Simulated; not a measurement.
Steps of a relaxation of C₂H₈BFSi (`CB(F)C[SiH3]`) with RKS PBE0-D4/def2-TZVP.

```sh
$ dft run in.yaml --threads 4 --pin off --events-out ev --progress --plain --max-ram 10444MiB
```

```yaml
crystal:
  periodic: [false, false, false]
  atoms:
    - {symbol: C, position_ang: [0.980115, -0.807036, 1.468354]}
    - {symbol: B, position_ang: [0.577349, -0.919758, -0.048225]}
    - {symbol: F, position_ang: [1.512637, -1.394626, -0.900223]}
    - {symbol: C, position_ang: [-0.782718, -0.442409, -0.660627]}
    - {symbol: Si, position_ang: [-0.756991, 1.446313, -0.892239]}
    - {symbol: H, position_ang: [1.521815, -1.712727, 1.813360]}
    - {symbol: H, position_ang: [0.132736, -0.603731, 2.151661]}
    - {symbol: H, position_ang: [1.701832, 0.035411, 1.577092]}
    - {symbol: H, position_ang: [-1.636618, -0.648607, 0.018424]}
    - {symbol: H, position_ang: [-0.981380, -0.894078, -1.654856]}
    - {symbol: H, position_ang: [-0.584554, 2.131025, 0.437644]}
    - {symbol: H, position_ang: [0.381935, 1.852351, -1.788121]}
    - {symbol: H, position_ang: [-2.045759, 1.923172, -1.507246]}
basis:
  gaussian: {orbitals: def2-TZVP}
hamiltonian: {xc: pbe0, dispersion: d4}
relax: {f_tol: 0.005, max_steps: 150}
```

Positions (Å) and forces (eV/Å) along the path, 12 of 31 steps:

```xyz
13
step=1 energy=-13470.4395 eV
C     0.980   -0.807    1.468    0.164    0.043    0.264
B     0.577   -0.920   -0.048    0.112   -0.049   -0.159
F     1.513   -1.395   -0.900   -0.381    0.190    0.347
C    -0.783   -0.442   -0.661   -0.155   -0.059   -0.073
Si   -0.757    1.446   -0.892   -0.022    0.023   -0.020
H     1.522   -1.713    1.813   -0.276    0.430   -0.164
H     0.133   -0.604    2.152    0.409   -0.113   -0.351
H     1.702    0.035    1.577   -0.340   -0.400   -0.048
H    -1.637   -0.649    0.018    0.395    0.091   -0.314
H    -0.981   -0.894   -1.655    0.087    0.210    0.469
H    -0.585    2.131    0.438   -0.030   -0.155   -0.279
H     0.382    1.852   -1.788   -0.241   -0.090    0.194
H    -2.046    1.923   -1.507    0.278   -0.120    0.133
13
step=2 energy=-13470.4782 eV
C     0.979   -0.806    1.464    0.057    0.035    0.087
B     0.576   -0.908   -0.045    0.059   -0.073   -0.092
F     1.503   -1.387   -0.893   -0.141    0.085    0.129
C    -0.776   -0.433   -0.656   -0.038    0.041   -0.022
Si   -0.758    1.443   -0.894   -0.002   -0.075    0.012
H     1.505   -1.709    1.802   -0.083    0.119   -0.059
H     0.140   -0.604    2.138    0.110   -0.029   -0.095
H     1.699    0.021    1.579   -0.105   -0.123   -0.016
H    -1.621   -0.638    0.016    0.112    0.030   -0.084
H    -0.974   -0.884   -1.638    0.035    0.054    0.135
H    -0.586    2.120    0.425   -0.011   -0.023   -0.068
H     0.370    1.845   -1.781   -0.059   -0.014    0.041
H    -2.038    1.906   -1.503    0.067   -0.027    0.032
13
step=4 energy=-13470.4820 eV
C     0.978   -0.809    1.464   -0.019   -0.010    0.008
B     0.574   -0.907   -0.042    0.047    0.071   -0.028
F     1.503   -1.367   -0.890   -0.016   -0.017    0.005
C    -0.773   -0.428   -0.651   -0.004    0.002    0.011
Si   -0.757    1.440   -0.896    0.004   -0.020    0.003
H     1.495   -1.715    1.792    0.009   -0.022    0.017
H     0.143   -0.609    2.137   -0.007   -0.002    0.004
H     1.700    0.009    1.583    0.005    0.001   -0.010
H    -1.614   -0.628    0.020   -0.011   -0.003    0.004
H    -0.970   -0.883   -1.626   -0.004   -0.002   -0.012
H    -0.589    2.125    0.413    0.002    0.005    0.004
H     0.364    1.842   -1.784    0.003    0.001   -0.004
H    -2.034    1.895   -1.505   -0.008   -0.003   -0.003
13
step=6 energy=-13470.4824 eV
C     0.980   -0.814    1.467   -0.012   -0.005    0.006
B     0.579   -0.903   -0.041    0.026    0.044   -0.017
F     1.507   -1.365   -0.889   -0.007   -0.007    0.002
C    -0.769   -0.424   -0.649   -0.011    0.005   -0.002
Si   -0.762    1.443   -0.901    0.018   -0.019    0.012
H     1.484   -1.727    1.794    0.002   -0.010    0.008
H     0.145   -0.606    2.137   -0.004   -0.001    0.004
H     1.711   -0.005    1.591    0.004   -0.002   -0.006
H    -1.608   -0.625    0.023   -0.007   -0.003    0.003
H    -0.966   -0.880   -1.623   -0.002   -0.003   -0.004
H    -0.593    2.133    0.406    0.000    0.005    0.001
H     0.356    1.847   -1.793   -0.001    0.002   -0.004
H    -2.043    1.891   -1.508   -0.006   -0.005   -0.003
13
step=9 energy=-13470.4831 eV
C     0.981   -0.828    1.477    0.010    0.006   -0.007
B     0.591   -0.879   -0.036   -0.006   -0.009    0.013
F     1.529   -1.311   -0.889    0.005    0.005   -0.004
C    -0.763   -0.415   -0.640   -0.005   -0.012   -0.004
Si   -0.773    1.447   -0.916    0.010    0.014    0.010
H     1.437   -1.772    1.791   -0.006    0.004    0.000
H     0.150   -0.596    2.144   -0.003    0.002    0.000
H     1.752   -0.061    1.623   -0.001   -0.006    0.000
H    -1.599   -0.618    0.036   -0.001   -0.002    0.002
H    -0.959   -0.881   -1.610   -0.001   -0.005   -0.005
H    -0.591    2.157    0.378   -0.002    0.005    0.001
H     0.330    1.846   -1.828   -0.003    0.002   -0.006
H    -2.066    1.875   -1.512    0.003   -0.003    0.000
13
step=11 energy=-13470.4836 eV
C     0.979   -0.831    1.483    0.039    0.004    0.008
B     0.601   -0.861   -0.034    0.017   -0.023   -0.005
F     1.554   -1.259   -0.889   -0.023    0.011    0.024
C    -0.758   -0.416   -0.639    0.005   -0.003   -0.010
Si   -0.780    1.445   -0.922    0.004    0.013    0.008
H     1.376   -1.803    1.798   -0.020    0.031   -0.017
H     0.154   -0.558    2.141    0.011   -0.001   -0.005
H     1.794   -0.113    1.639   -0.026   -0.024    0.002
H    -1.593   -0.626    0.036   -0.004   -0.001    0.005
H    -0.949   -0.884   -1.609   -0.002   -0.009   -0.009
H    -0.577    2.163    0.365   -0.002    0.004    0.003
H     0.305    1.841   -1.857   -0.003    0.003   -0.004
H    -2.086    1.867   -1.496    0.003   -0.005    0.000
13
step=18 energy=-13470.4852 eV
C     0.988   -0.815    1.482    0.015   -0.003    0.005
B     0.627   -0.843   -0.039   -0.010    0.005    0.011
F     1.588   -1.235   -0.884    0.008    0.000   -0.009
C    -0.738   -0.421   -0.651    0.000   -0.008    0.007
Si   -0.804    1.442   -0.917    0.000    0.005    0.000
H     1.189   -1.837    1.824   -0.007    0.012   -0.003
H     0.208   -0.391    2.116    0.004   -0.003   -0.004
H     1.916   -0.258    1.646   -0.010   -0.008   -0.002
H    -1.569   -0.652    0.022   -0.001    0.000   -0.001
H    -0.917   -0.890   -1.624    0.000   -0.001   -0.003
H    -0.609    2.153    0.375   -0.001    0.001    0.001
H     0.263    1.875   -1.857    0.001    0.000   -0.001
H    -2.123    1.835   -1.478    0.000    0.000   -0.001
13
step=25 energy=-13470.4862 eV
C     1.008   -0.816    1.482    0.006   -0.007    0.004
B     0.652   -0.813   -0.040    0.013    0.006   -0.008
F     1.621   -1.160   -0.897   -0.010    0.001    0.009
C    -0.726   -0.421   -0.642    0.002    0.003    0.000
Si   -0.829    1.439   -0.922   -0.004   -0.002   -0.003
H     1.007   -1.856    1.835   -0.002    0.007   -0.001
H     0.297   -0.264    2.099    0.000   -0.001    0.000
H     2.016   -0.434    1.662   -0.007   -0.003   -0.002
H    -1.549   -0.664    0.037    0.000    0.000    0.001
H    -0.900   -0.897   -1.611   -0.001    0.001   -0.001
H    -0.674    2.163    0.368    0.003   -0.002   -0.001
H     0.243    1.891   -1.847    0.000   -0.001    0.002
H    -2.147    1.798   -1.508   -0.001   -0.001    0.002
13
step=26 energy=-13470.4863 eV
C     1.009   -0.818    1.483    0.007   -0.006    0.004
B     0.657   -0.806   -0.040    0.010   -0.011   -0.008
F     1.628   -1.144   -0.898   -0.009    0.005    0.011
C    -0.723   -0.420   -0.640    0.001    0.009   -0.003
Si   -0.833    1.439   -0.925    0.003   -0.005    0.004
H     0.980   -1.858    1.834   -0.001    0.012   -0.004
H     0.309   -0.251    2.097    0.002   -0.001    0.001
H     2.026   -0.462    1.669   -0.010   -0.003   -0.002
H    -1.544   -0.665    0.040   -0.001   -0.002    0.001
H    -0.897   -0.899   -1.609    0.000   -0.001    0.000
H    -0.674    2.165    0.364   -0.001    0.002    0.000
H     0.236    1.891   -1.854   -0.002    0.000   -0.003
H    -2.154    1.793   -1.506    0.000    0.000    0.001
13
step=27 energy=-13470.4864 eV
C     1.010   -0.820    1.484    0.006   -0.008    0.003
B     0.661   -0.802   -0.040    0.007   -0.009   -0.007
F     1.634   -1.134   -0.898   -0.006    0.004    0.010
C    -0.720   -0.419   -0.640    0.003    0.007    0.000
Si   -0.834    1.439   -0.926    0.000   -0.006    0.000
H     0.962   -1.859    1.835    0.000    0.014   -0.005
H     0.315   -0.243    2.096    0.003   -0.001    0.001
H     2.031   -0.479    1.674   -0.010   -0.003   -0.003
H    -1.541   -0.666    0.041   -0.001   -0.002    0.000
H    -0.893   -0.900   -1.608    0.000    0.000    0.000
H    -0.673    2.167    0.361    0.000    0.002    0.000
H     0.229    1.892   -1.860   -0.001    0.001   -0.001
H    -2.159    1.789   -1.503   -0.001    0.001    0.001
13
step=28 energy=-13470.4864 eV
C     1.010   -0.821    1.484    0.004   -0.007    0.005
B     0.664   -0.800   -0.039    0.004   -0.005   -0.003
F     1.638   -1.127   -0.897   -0.003    0.002    0.006
C    -0.718   -0.419   -0.640    0.001    0.005   -0.001
Si   -0.836    1.438   -0.927    0.000   -0.001   -0.001
H     0.947   -1.859    1.836    0.001    0.013   -0.004
H     0.321   -0.235    2.095    0.004   -0.002   -0.001
H     2.034   -0.493    1.677   -0.009   -0.002   -0.002
H    -1.538   -0.668    0.040    0.000   -0.001    0.000
H    -0.889   -0.900   -1.608    0.000    0.000    0.000
H    -0.669    2.169    0.359    0.001    0.000    0.001
H     0.221    1.893   -1.867   -0.001   -0.001    0.000
H    -2.164    1.787   -1.496    0.000    0.000    0.000
13
step=31 energy=-13470.4864 eV
C     1.008   -0.821    1.485   -0.001    0.000    0.000
B     0.666   -0.800   -0.039    0.001    0.004    0.001
F     1.642   -1.125   -0.895    0.000   -0.001   -0.001
C    -0.715   -0.419   -0.642   -0.001   -0.001   -0.001
Si   -0.837    1.438   -0.927    0.000    0.003    0.001
H     0.937   -1.858    1.838    0.000    0.000    0.001
H     0.322   -0.229    2.094    0.000   -0.001   -0.001
H     2.035   -0.500    1.679    0.000    0.000    0.000
H    -1.536   -0.671    0.036    0.000    0.000    0.000
H    -0.885   -0.899   -1.611    0.000    0.000    0.000
H    -0.662    2.168    0.358    0.001   -0.001    0.001
H     0.214    1.894   -1.874    0.000   -0.001    0.000
H    -2.169    1.787   -1.487    0.000   -0.001   -0.001
```

Hardware: 4 threads of an Intel Xeon 6975P-C on a shared host. Wall time 54 s, peak host memory 0.62 GiB.
